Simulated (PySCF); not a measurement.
# How the electrostatic solvation energy scales with the dielectric constant

System: AlH₂F(OMe₂), the adduct of AlH₂F with dimethyl ether (C₂H₈AlFO), neutral singlet, at a GFN2-xTB geometry (such geometries of metal compounds can be far from the true shape). Level: PBE/6-31G run with PySCF. Sums are taken with unrounded values, so a last digit can differ.

IEF-PCM at a fixed geometry gives E(solvent) - E(gas) = -10.07 kcal/mol in dimethylsulfoxide (ε = 46.826). Other solvents: dichloromethane (ε = 8.93), chloroform (ε = 4.7113).

Estimate the other solvents by scaling with f(ε) = (ε - 1)/(2ε + 1) (Onsager, for a dipole).

f = 0.4842 for dimethylsulfoxide; each estimate is -10.07 × f(ε)/0.4842.
| solvent | f(ε) | estimate (kcal/mol) | IEF-PCM run (kcal/mol) |
|---|---|---|---|
| dichloromethane | 0.4205 | -8.75 | -8.81 |
| chloroform | 0.3561 | -7.41 | -7.52 |
The scaling leaves out higher multipoles, the cavity's shape and the solute's polarisation. Cavity and dispersion terms are in neither column.
